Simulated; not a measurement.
Reactions of CH₆Cl₂GeSi (`C[Si](Cl)(Cl)[GeH3]`).

Program: an electronic-structure code. Geometries: PBE0-D4/def2-TZVP. ΔE: electronic, gas phase. CCSD(T)/CBS is the MP2 limit (def2-TZVPP, def2-QZVPP) plus CCSD(T) − MP2 in def2-TZVPP, frozen cores. This one scheme is used for every species. Open shells (•) are unrestricted, without spin–orbit coupling. For Ge outer-core shells are correlated without core-valence functions, which leaves a few kJ/mol of doubt a bond. Scalar relativity is left out up to krypton. One conformer a species, not always the lowest.

(1) Order these by ΔE at CCSD(T)/CBS, lowest first. (An estimate is asked.)
A. `C[Si](Cl)(Cl)[GeH3]` + H–F → `F[Si](Cl)(Cl)[GeH3]` + CH₄
B. `C[Si](Cl)(Cl)[GeH3]` + HCl → `Cl[Si](Cl)(Cl)[GeH3]` + CH₄
C. `C[Si](Cl)(Cl)[GeH3]` + `O[SiH](O)O[SiH3]` → `O[SiH](O)[O][GeH3]` + `C[Si]([SiH3])(Cl)Cl`
D. `C[Si](Cl)(Cl)[GeH3]` → `C[SiH](Cl)Cl` + `[GeH2]`
E. `C[Si](Cl)(Cl)[GeH3]` + `OBF` → `O[B](F)[GeH3]` + `C[SiH](Cl)Cl`
F. `C[Si](Cl)(Cl)[GeH3]` + `C[SiH](N)O` → `CO[SiH](C)N` + `Cl[SiH](Cl)[GeH3]`
G. `C[Si](Cl)(Cl)[GeH3]` + `[SiH3][SiH2][GeH2][SiH2][GeH3]` → `C[Si]([SiH3])(Cl)Cl` + `[GeH3][SiH2][GeH2][SiH2][GeH3]`
H. `C[Si](Cl)(Cl)[GeH3]` → `[GeH3]`• + `C[Si](Cl)Cl`•

Largest T1 diagnostic: 0.013, for `O[B](F)[GeH3]`.

Answers

(1) A (-31.3 kcal/mol), B (-21.6 kcal/mol), G (-0.1 kcal/mol), E (+7.1 kcal/mol), C (+20.0 kcal/mol), F (+27.5 kcal/mol), D (+44.3 kcal/mol), H (+78.7 kcal/mol).

Wall-clock times of runs on species here (2 to 17 atoms): PBE0-D4/def2-TZVPP single point (20 runs), 0.15 to 7 s each on 2 to 4 threads, plus one NVIDIA H100 GPU for 2 of the runs; PBE0-D4/def2-TZVP vibrational analysis (17 runs), 1.2 s to 4.3 min each on 2 to 4 threads. They ran on various AMD EPYC, Arm Neoverse and Intel Xeon processors (where recorded). Some hosts and some GPUs were shared, so the times are rough. The program was a development build.
